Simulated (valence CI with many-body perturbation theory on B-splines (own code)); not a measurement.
Ds105+: E2, E3, M1, M2 decay

Method: valence CI with perturbative core correlation (CI+MBPT): three valence electrons over a frozen Dirac-Fock core [He], a basis of 11 s, 11 p, 10 d, 8 f, 5 g, 2 h functions for each j, with the one-electron correlation potential Σ1 (screened to all orders), the two-electron term Σ2, the three-electron term Σ3, Breit, model QED; selected single and double excitations, second order for the rest, scaled by the run's own slope (own B-spline code, finite nucleus).

The last digits are not significant, and no measured levels were compared; by estimate large intervals hold to a few tenths of a per cent, small ones and those within an open d or f shell to about a per cent.

Lines 1 to 50 of 120 in falling wavelength, among levels below 46230 eV, chosen from the decays that carry over 1 % of a level's rate. Wavelengths and rates use the calculated energies. Electric multipoles are in the length gauge, E1 and E2 with the static RPA response of the core. Weak lines are less certain than strong ones. Lines between different terms over intervals too small for the method are left out, as are lines whose strength nearly cancels. The highest levels of a list are the least certain.

Levels are named by their leading jj configuration (3d3/2^4 stands for four electrons in 3d with j = 3/2), which in mixed levels can hold well under half, so a name can repeat and another be missing. Letters in brackets count levels of one name in rising energy.

| λ vac (nm) | Upper | Lower | Type | A (s⁻¹) | Branch % |
| --- | --- | --- | --- | --- | --- |
| 0.1220 | (2s 2p1/2 2p3/2) J=3/2 [a] | (2s 2p1/2^2) J=1/2 | M1 | 4.84e+12 | 37.8 |
| 0.1216 | (2s 2p1/2 2p3/2) J=5/2 | (2s 2p1/2^2) J=1/2 | E2 | 1.82e+11 | 76.3 |
| 0.1200 | (2s 2p3/2 3p3/2) J=7/2 | (2s 2p1/2 3p3/2) J=5/2 | M1 | 4.29e+12 | 2.6 |
| 0.1199 | (2s 2p3/2^2) J=5/2 | (2s 2p1/2 2p3/2) J=5/2 | M1 | 3.98e+12 | 1.6 |
| 0.1199 | (2s^2 2p3/2) J=3/2 | (2s^2 2p1/2) J=1/2 | M1 | 4.17e+12 | 37.2 |
| 0.1199 | (2s^2 2p3/2) J=3/2 | (2s^2 2p1/2) J=1/2 | E2 | 2.36e+11 | 2.1 |
| 0.1199 | (2s 2p3/2 3d5/2) J=9/2 | (2s 2p1/2 3d5/2) J=7/2 | M1 | 4.29e+12 | 39.3 |
| 0.1195 | (2s 2p3/2^2) J=5/2 | (2s 2p1/2 2p3/2) J=3/2 [a] | M1 | 3.08e+12 | 1.2 |
| 0.1195 | (2s 2p3/2 3d5/2) J=9/2 | (2s 2p1/2 3d5/2) J=5/2 [a] | E2 | 1.28e+11 | 1.2 |
| 0.1158 | (2s 2p1/2 2p3/2) J=5/2 | (2s^2 2p1/2) J=1/2 | M2 | 4.62e+10 | 19.4 |
| 0.1113 | (2s 2p1/2 5g9/2) J=7/2 | (2s 2p1/2 3d5/2) J=3/2 | E2 | 1.28e+13 | 2.3 |
| 0.1113 | (2p1/2^2 5g9/2) J=9/2 | (2p1/2^2 3d5/2) J=5/2 | E2 | 1.55e+13 | 2.8 |
| 0.1113 | (2s 2p1/2 5g9/2) J=9/2 [b] | (2s 2p1/2 3d5/2) J=5/2 [b] | E2 | 1.26e+13 | 2.3 |
| 0.1112 | (2s 2p1/2 5g9/2) J=9/2 [a] | (2s 2p1/2 3d5/2) J=5/2 [a] | E2 | 1.45e+13 | 2.6 |
| 0.1111 | (2s^2 5g9/2) J=9/2 | (2s^2 3d5/2) J=5/2 | E2 | 1.55e+13 | 2.8 |
| 0.1111 | (2s 2p1/2 5g9/2) J=11/2 | (2s 2p1/2 3d5/2) J=7/2 | E2 | 1.55e+13 | 2.8 |
| 0.1096 | (2p1/2^2 4f5/2) J=5/2 | (2p1/2^2 3p1/2) J=1/2 | E2 | 1.97e+13 | 1.0 |
| 0.1092 | (2s 2p1/2 4f5/2) J=7/2 | (2s 2p1/2 3p1/2) J=3/2 | E2 | 1.99e+13 | 1.1 |
| 0.1056 | (2s 2p1/2 5g7/2) J=5/2 | (2s 2p1/2 3d3/2) J=1/2 | E2 | 9.75e+12 | 1.7 |
| 0.1055 | (2s 2p1/2 5g7/2) J=7/2 [b] | (2s 2p1/2 3d3/2) J=3/2 [b] | E2 | 1.04e+13 | 1.8 |
| 0.1055 | (2p1/2^2 5g7/2) J=7/2 | (2p1/2^2 3d3/2) J=3/2 | E2 | 1.46e+13 | 2.6 |
| 0.1054 | (2s 2p1/2 5g7/2) J=7/2 [a] | (2s 2p1/2 3d3/2) J=3/2 [a] | E2 | 1.36e+13 | 2.4 |
| 0.1054 | (2s^2 5g7/2) J=7/2 | (2s^2 3d3/2) J=3/2 | E2 | 1.45e+13 | 2.5 |
| 0.1053 | (2s 2p1/2 5g7/2) J=9/2 | (2s 2p1/2 3d3/2) J=5/2 | E2 | 1.46e+13 | 2.5 |
| 0.06475 | (2s 2p1/2 3p1/2) J=1/2 [a] | (2s 2p1/2 2p3/2) J=3/2 [a] | E2 | 2.10e+13 | 1.5 |
| 0.06457 | (2s^2 3p1/2) J=1/2 | (2s^2 2p3/2) J=3/2 | E2 | 2.70e+13 | 21.4 |
| 0.06457 | (2s^2 3p1/2) J=1/2 | (2s^2 2p3/2) J=3/2 | M1 | 4.41e+12 | 3.5 |
| 0.05614 | (2s 2p1/2 3p3/2) J=5/2 | (2s 2p1/2 2p3/2) J=3/2 [b] | E2 | 4.42e+12 | 2.7 |
| 0.05608 | (2p1/2^2 3p3/2) J=3/2 | (2p1/2^2 2p3/2) J=3/2 | E2 | 1.67e+13 | 1.3 |
| 0.05577 | (2s 2p3/2 3p3/2) J=7/2 | (2s 2p3/2^2) J=5/2 | E2 | 1.24e+13 | 7.5 |
| 0.05577 | (2s 2p1/2 3p3/2) J=5/2 | (2s 2p1/2 2p3/2) J=5/2 | E2 | 9.60e+12 | 5.8 |
| 0.05576 | (2s 2p1/2 3p3/2) J=3/2 [a] | (2s 2p1/2 2p3/2) J=3/2 [a] | E2 | 1.25e+13 | 2.3 |
| 0.05573 | (2s 2p3/2 3p3/2) J=1/2 [b] | (2s 2p3/2^2) J=3/2 | E2 | 2.11e+13 | 1.7 |
| 0.05570 | (2s^2 3p3/2) J=3/2 | (2s^2 2p3/2) J=3/2 | E2 | 1.73e+13 | 8.6 |
| 0.05568 | (2s 2p1/2 3p3/2) J=5/2 | (2s 2p1/2 2p3/2) J=3/2 [a] | E2 | 1.88e+12 | 1.1 |
| 0.05400 | (2s 2p3/2 3d5/2) J=9/2 | (2s 2p3/2^2) J=5/2 | M2 | 2.22e+12 | 20.3 |
| 0.05400 | (2s 2p3/2 3d5/2) J=9/2 | (2s 2p3/2^2) J=5/2 | E3 | 1.47e+11 | 1.3 |
| 0.04105 | (2s^2 4p3/2) J=3/2 | (2s^2 2p3/2) J=3/2 | E2 | 6.84e+12 | 2.7 |
| 0.04074 | (2s 2p1/2 4f7/2) J=7/2 [a] | (2s 2p1/2 2p3/2) J=3/2 [b] | E2 | 1.97e+13 | 1.1 |
| 0.04069 | (2s 2p1/2 4f7/2) J=5/2 | (2s 2p1/2 2p3/2) J=1/2 | E2 | 5.02e+13 | 2.8 |
| 0.04069 | (2s 2p1/2 4f7/2) J=7/2 [b] | (2s 2p1/2 2p3/2) J=3/2 [b] | E2 | 4.28e+13 | 2.4 |
| 0.04069 | (2p1/2^2 4f7/2) J=7/2 | (2p1/2^2 2p3/2) J=3/2 | E2 | 7.59e+13 | 4.2 |
| 0.04050 | (2s 2p1/2 4f7/2) J=7/2 [a] | (2s 2p1/2 2p3/2) J=3/2 [a] | E2 | 5.70e+13 | 3.1 |
| 0.04049 | (2s 2p1/2 4f7/2) J=9/2 | (2s 2p1/2 2p3/2) J=5/2 | E2 | 7.74e+13 | 4.3 |
| 0.04045 | (2s^2 4f7/2) J=7/2 | (2s^2 2p3/2) J=3/2 | E2 | 7.72e+13 | 4.3 |
| 0.03827 | (2s 2p1/2 3p3/2) J=3/2 [a] | (2s 2p1/2^2) J=1/2 | E2 | 7.85e+12 | 1.4 |
| 0.03823 | (2s 2p1/2 3p3/2) J=5/2 | (2s 2p1/2^2) J=1/2 | E2 | 1.68e+13 | 10.1 |
| 0.03807 | (2s 2p3/2 3p3/2) J=7/2 | (2s 2p1/2 2p3/2) J=5/2 | E2 | 8.02e+12 | 4.9 |
| 0.03807 | (2s 2p3/2 3p3/2) J=7/2 | (2s 2p1/2 2p3/2) J=5/2 | M1 | 3.12e+12 | 1.9 |
| 0.03804 | (2s 2p3/2 3p3/2) J=3/2 [a] | (2s 2p1/2 2p3/2) J=5/2 | E2 | 1.62e+13 | 1.2 |

The run behind this needed 1.8 min on one thread of Arm Neoverse V1. The host was shared with other jobs.
